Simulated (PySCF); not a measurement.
**How methods differ on the ionisation energy of Ac⁸⁷⁺**

Ac⁸⁷⁺ 1s2 → Ac⁸⁸⁺ 1s1 [1s1/2^1, M_J = 1/2], as a difference of total energies. Computed with PySCF 2.14 in an uncontracted even-tempered set (14 s from 350 bohr⁻², ratio 2.4; 12 p from 460 bohr⁻², ratio 2.4; 3 d from 1400 bohr⁻², ratio 2.6; 3 f from 2100 bohr⁻², ratio 2.6), with the two-component X2C-1e Hamiltonian. Correlated levels: nothing frozen; the 26 highest virtual spinors dropped. "Screened" scales the spin-orbit matrix elements by Boettger's factors to mimic the two-electron term; Breit and QED terms are absent.

```csv
method,ionisation energy (eV),difference from reference (eV)
GHF (screened spin-orbit),120307.6,+361.9
GMP2 (screened spin-orbit),120310.1,+364.4
GHF (bare spin-orbit),120307.6,+361.9
GMP2 (bare spin-orbit),120310.1,+364.4
```

Reference: 119945.7 ± 0.6 eV (theoretical estimate listed by NIST; NIST Atomic Spectra Database, ionization energies).

For this ion Breit and QED terms and the two-electron picture change, all absent here, outweigh the correlation shift from GHF to GMP2.
